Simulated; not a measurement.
W(NMe)2(OH)2 (C2H8N2O2W). Total charge 0; singlet. Geometry PBE-D4/def2-SVP, basis def2-TZVP.

Cartesian coordinates in Å:
```
W -1.104 0.067 0.158
N 0.037 -0.648 1.310
C 1.254 -1.059 1.922
H 1.428 -0.511 2.876
H 1.228 -2.145 2.169
H 2.139 -0.887 1.268
N -0.253 0.661 -1.278
C 0.785 0.934 -2.213
H 0.616 0.389 -3.170
H 0.824 2.020 -2.458
H 1.790 0.642 -1.831
O -1.926 1.573 1.047
H -2.079 2.400 0.554
O -2.315 -1.314 -0.441
H -2.423 -2.124 0.089
```

```json
{"run": "A", "HOMO (eV)": "-6.58", "LUMO (eV)": "-0.79"}
{"run": "B", "HOMO (eV)": "-9.78", "LUMO (eV)": "2.33"}
{"run": "C", "HOMO (eV)": "-7.97", "LUMO (eV)": "0.26"}
{"run": "D", "HOMO (eV)": "-6.79", "LUMO (eV)": "-0.54"}
{"run": "E", "HOMO (eV)": "-5.77", "LUMO (eV)": "-1.18"}
{"run": "F", "HOMO (eV)": "-5.52", "LUMO (eV)": "-1.31"}
```

In the def2 sets W takes a core potential; there is no spin–orbit coupling. B3LYP takes the VWN-RPA correlation.

Task: The runs used B3LYP, BHLYP, HF, PBE, PBE0, r2SCAN. Estimate which is which.

Result: A B3LYP (20 % exact exchange); B HF (100 % exact exchange); C BHLYP (50 % exact exchange); D PBE0 (25 % exact exchange); E r2SCAN (0 % exact exchange); F PBE (0 % exact exchange). Exact exchange lowers occupied and raises empty levels; among semilocal functionals meta-GGAs tend to open the gap a little, and such runs are hard to tell apart. The gap grows from 4.21 eV (PBE) to 12.11 eV (HF).

Timing: 6 timed runs behind this (inputs of 15 atoms) took 2.8 to 6.5 s of wall time each (median 4.6 s), on 4 threads of Arm Neoverse V2. Of these: PBE-D4/def2-TZVP single point, 3 s. Launch command: `dft run in.yaml --threads 4 --pin off --events-out ev --progress --plain --max-ram 4787MiB`. The hosts were shared with other jobs. The program was a development build.
